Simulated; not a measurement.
Breaking the I1–I2 bond in I2 (multiplicity 1 held). Energies count from the point at 2.695 Å.


Restricted levels (R-, RO-) in cc, def2 and unpolarised 6-31G sets keep to the state of the molecule at rest. Active spaces are followed from rest. Curves can end on different states.

Cores are frozen in the correlated methods. Filled d and f shells under p-block atoms count as core.

Run with Gaussian orbitals. Each number belongs to the level named beside it. In def2 rows elements past Kr take small-core potentials, without spin–orbit coupling.

R-PBE/def2-TZVPP gives 68.39 kcal/mol for the energy at R = 10.779 Å.

Question: How do the other levels lie against it? Give each less PBE: R-r2SCAN/def2-TZVPP, R-B3LYP/def2-TZVPP, R-wB97X-V/def2-TZVPP, R-CCSD(T)/def2-TZVPP, SC-NEVPT2 on CASSCF(14,8)/def2-TZVPP, FIC-MRCISD+Q on CASSCF(14,8)/def2-TZVPP.

Answer: R-r2SCAN/def2-TZVPP 5.61; R-B3LYP/def2-TZVPP 7.76; R-wB97X-V/def2-TZVPP 55.24; R-CCSD(T)/def2-TZVPP -39.46; SC-NEVPT2 on CASSCF(14,8)/def2-TZVPP -26.07; FIC-MRCISD+Q on CASSCF(14,8)/def2-TZVPP -28.80 kcal/mol. 3 of 6 lie above PBE; the widest gap is to R-wB97X-V/def2-TZVPP. R-CCSD(T) ends below both multireference levels because restricted coupled cluster turns over as the bond breaks: its value here is a failure of the method, not the bond's true energy.

Doubts at one or more of the structures used: a restricted determinant that unrestricted orbitals would lower (R-PBE/def2-TZVPP, R-r2SCAN/def2-TZVPP, R-B3LYP/def2-TZVPP, R-wB97X-V/def2-TZVPP, R-CCSD(T)/def2-TZVPP); other coupled-cluster roots lie near (R-CCSD(T)/def2-TZVPP).
